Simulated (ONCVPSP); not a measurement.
**Building the ONCV potential for Pu (PBE, scalar-relativistic).**

Pu (Z = 94), optimised norm-conserving Vanderbilt (ONCV), made with ONCVPSP 4.0.1 (PBE, scalar-relativistic). Core [Xe] 4f14 5d10, reference 5f6 6s2 6p6 7s0.5 (charge +1.5). Waves: 6s+7s: rc 2.00 bohr, ncon 3, nbas 6, qcut 5.1 1/bohr, 2 projectors; 6p: rc 2.15 bohr, ncon 3, nbas 6, qcut 5 1/bohr, 2 projectors, debl 0.5 Ha; d scattering state at 0.02 Ha: rc 1.70 bohr, ncon 4, nbas 8, qcut 6.4 1/bohr, 3 projectors, debl 2.7 Ha; 5f: rc 1.35 bohr, ncon 4, nbas 9, qcut 14.8 1/bohr, 2 projectors, debl 3.4 Ha. Local part: polynomial inside 1.20 bohr (lpopt 4, dvloc0 0 Ha). Core correction: Teter function, fcfact 5, rcfact 1.35.

In the p channel the program set the typed energies aside and used -1.178, 0.250 Ha. In the d channel the program set the typed energies aside and used 0.050, 2.750, 5.450 Ha.

* Cutoffs needed: 66 Ha and 78 Ha (the cutoffs (Ha) at which the residual kinetic energy of the hardest occupied pseudo-wave falls to 1 and 0.1 mHa per electron)
* Ghost test: ghosts flagged at negative energy: s at -29.8 eV, d at -125.5 eV; GHOST(+) flagged for p at 66.1 eV; a true bound ghost makes a file unfit for plane-wave use
* Largest excitation error: +6.9 meV (all-electron minus pseudo) for 5f6 6s2 6p6 7s2, out of 4 test configurations
* rms error of d²Exc/dni dnj: 4.91 mHa without and 1.34 mHa with the model core

Timing: the ONCVPSP run behind this took 5.6 s of wall time on one thread (processor not recorded).
